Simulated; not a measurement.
A set of 12 reactions (redistribution), with CCSD(T)/CBS values in kJ/mol:

```csv
reaction,ΔE
`O=C[SiH](Cl)O[SiH3]` + `[F][InH][SH]` → `O=C[SiH2]Cl` + `[F][In]([SH])[O][SiH3]`,91.2
`[F][Hf]([F])([Cl])[Cl]` + `CC(C)[NH][Zr]([F])([F])[F]` → `CC(C)[NH][Hf]([F])([Cl])[Cl]` + `[F][Zr]([F])([F])[F]`,-7.0
`[CH3][Al]([NH2])[AlH2]` + `[F][SnH2][CH2]Cl` → `[CH3][Al]([AlH2])[CH2]Cl` + `[NH2][SnH2][F]`,60.4
`[CH3][Sc]([CH3])[OH]` + `[NH2][Ti]([OH])([OH])[F]` → `[CH3][Sc]([CH3])[F]` + `[NH2][Ti]([OH])([OH])[OH]`,-2.8
`[NH2][AlH][SiH2]S` + `[CH3][GaH][GeH2][F]` → `[CH3][GaH][SiH2]S` + `[NH2][AlH][GeH2][F]`,-1.4
`B[SiH2][SbH][CH3]` + `FC[SiH3]` → `[CH3][SbH][SiH3]` + `B[SiH2]CF`,49.2
`C[S][AlH][CH2]F` + `C[O][AlH][Cl]` → `C[S][AlH][Cl]` + `C[O][AlH][CH2]F`,5.2
`[OH][Al]1[O]C[SiH2]1` + `CBC=O` → `C1[O][AlH][SiH2]1` + `CB(O)C=O`,-18.3
`CC(C)[O][GeH2][F]` + `BC(C)Cl` → `C[CH](Cl)[GeH2][F]` + `BOC(C)C`,-81.8
`F[Si]1(F)CO1` + `Cl[SiH2][SbH2]` → `F[Si]1(Cl)CO1` + `F[SiH2][SbH2]`,15.0
`C=C[SiH2]CN` + `[AlH2][SiH2]S` → `NC[SiH2][AlH2]` + `C=C[SiH2]S`,-4.6
`[O]=[W](=[O])([OH])[F]` + `[O]=[V]([Cl])([Cl])[Cl]` → `[O]=[W](=[O])([F])[Cl]` + `[O]=[V]([OH])([Cl])[Cl]`,-11.5
```

Isolated molecules relaxed with PBE0-D4/def2-TZVP; ΔE leaves out vibrations. CBS: MP2 limit from def2 TZ/QZ plus the TZ coupled-cluster correction, frozen cores. Functionals use def2-TZVPP. B3LYP here is the variant with VWN-RPA as its local correlation; programs differ in this. Elements past krypton have def2 core potentials. For Ga, Ge, Hf, In, Sb, Sc, Sn, Ti, V, W, Zr outer-core shells are correlated without core-valence functions, which leaves a few kJ/mol of doubt a bond. Scalar relativity is left out up to krypton. Each species was taken in one conformer, which may not be the lowest. Close contacts that the SMILES don't draw, and that count in the energies: Cl···Al 2.50 Å in `[CH3][Al]([AlH2])[CH2]Cl`; S···Ga 2.84 Å in `[CH3][GaH][SiH2]S`; H···B 1.38 Å in `B[SiH2][SbH][CH3]`; Cl···B 2.13 Å in `BC(C)Cl`.

Q: Give the mean, mean absolute and largest difference (level minus CCSD(T)/CBS, kJ/mol) for: PBE-D4, PBE0-D4, B3LYP-D4, ωB97X-V, ωB97M-V, PBE, B3LYP, MP2/def2-TZVPP, SCS-MP2/def2-TZVPP, CCSD/def2-TZVPP, MP2/def2-QZVPP, HF/CBS(def2), MP2/CBS(def2), CCSD/CBS(def2). (An estimate is asked.)

A: The calculation gave: 
```
             level  mean  mean absolute  largest
            PBE-D4   1.2            5.1     24.1
           PBE0-D4   1.2            3.7     12.0
          B3LYP-D4   0.6            3.0     11.4
           ωB97X-V  -0.7            3.1    -12.0
           ωB97M-V   0.0            2.8     12.5
               PBE   0.9            4.3     20.0
             B3LYP   0.0            3.7    -15.3
    MP2/def2-TZVPP   2.3            3.4     13.8
SCS-MP2/def2-TZVPP   0.6            2.9     11.1
   CCSD/def2-TZVPP  -0.5            2.9    -17.6
    MP2/def2-QZVPP   2.5            3.5     14.0
      HF/CBS(def2)  -3.0           11.6    -79.5
     MP2/CBS(def2)   2.6            3.7     14.6
    CCSD/CBS(def2)  -0.2            2.5    -12.8
```

The largest T1 diagnostic in the set is 0.032, for `[O]=[V]([Cl])([Cl])[Cl]` (customary mark 0.02).

CCSD(T)/CBS is a level of theory with its own doubt, and the functionals carry their triple-zeta basis error, so these figures describe this set and don't rank the functionals.

Wall times of runs on species here (5 to 16 atoms): PBE-D4/def2-TZVPP single point (48 runs), 1 to 10 s each on 2 to 4 threads, plus one NVIDIA H100 GPU for 2 of the runs; B3LYP-D4/def2-TZVPP single point (48 runs), 1.8 to 25 s each on 2 to 4 threads, plus one NVIDIA H100 GPU for 2 of the runs; B97M-V/def2-TZVPP single point (39 runs), 3 to 34 s each on 2 to 4 threads, plus one NVIDIA H100 GPU for 2 of the runs; CCSD(T)/def2-QZVPP single point (2 runs), 10 to 14 s each on one NVIDIA H100 GPU, with 2 threads; PBE0-D4/def2-TZVP relaxation (48 runs), 6 s to 3.5 min each on 2 to 4 threads, plus one NVIDIA H100 GPU for 4 of the runs; PBE0-D4/def2-TZVP vibrational analysis (38 runs), 33 s to 6.5 min each on 2 to 4 threads, plus one NVIDIA H100 GPU for 2 of the runs. They ran on various AMD EPYC, Arm Neoverse and Intel Xeon processors (where recorded). Some hosts and some GPUs were shared, so the times are rough. The program was a development build.
